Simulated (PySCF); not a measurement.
## Pu: ionisation energy

Pu [Rn] 5f6 7s2 (7F) → Pu⁺ [Rn] 5f6 7s1 (8F), as a difference of total energies. Computed with PySCF 2.14 in ANO-RCC-VTZP (9s8p6d4f2g1h, 120 functions), with the spin-free X2C one-electron Hamiltonian (Gaussian nucleus). The calculations carry no spin-orbit coupling.

```tsv
method	ionisation energy (eV)
UHF	4.734
BP86	5.918
TPSSh	5.533
```

The reference lies between the lowest fine-structure levels, while these numbers refer to the centres of the terms.

For comparison: 6.026 eV (measured; NIST Atomic Spectra Database, ionization energies).
